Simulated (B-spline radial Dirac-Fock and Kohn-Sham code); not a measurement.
## Scattering functions of Th⁹⁺

System: Th⁹⁺, configuration [Xe] 4f14 5d10 6s2 6p1.

These are calculated numbers from a radial atomic solver; the model is Dirac-Fock orbitals of the configuration average with a finite nucleus. f₀ is the Fourier transform of the spherical electron density, S the Waller-Hartree incoherent function, and s = sin θ/λ. The electron scattering factor follows from the Mott-Bethe formula f_e = 0.023934 Å⁻¹·(Z − f₀)/s².

```csv
s (Å⁻¹),f₀,S,f_e (Å)
0,81.000,0.000,–
0.05,80.497,0.508,90.977
0.1,79.042,1.906,26.228
0.15,76.780,3.882,14.062
0.2,73.919,6.098,9.622
0.25,70.681,8.319,7.398
0.3,67.270,10.446,6.045
0.35,63.846,12.476,5.110
0.4,60.521,14.440,4.410
0.45,57.362,16.360,3.858
0.5,54.401,18.243,3.408
0.6,49.102,21.869,2.719
0.7,44.580,25.285,2.219
0.8,40.715,28.486,1.843
0.9,37.376,31.443,1.555
1,34.440,34.111,1.330
1.1,31.810,36.479,1.151
1.2,29.423,38.583,1.007
1.4,25.251,42.236,0.791
1.6,21.833,45.440,0.637
1.8,19.153,48.356,0.523
2,17.135,51.045,0.436
2.5,14.017,56.873,0.291
3,11.982,61.332,0.207
3.5,10.123,64.578,0.156
4,8.440,67.004,0.122
5,6.113,70.494,0.080
6,4.980,72.922,0.057
```

f₀ starts at the number of electrons, 81, and has fallen to half at s ≈ 0.81 Å⁻¹. The sum of ⟨r²⟩ over the electrons is 27.55 bohr². For an ion f_e diverges as s goes to zero, because of the net charge.
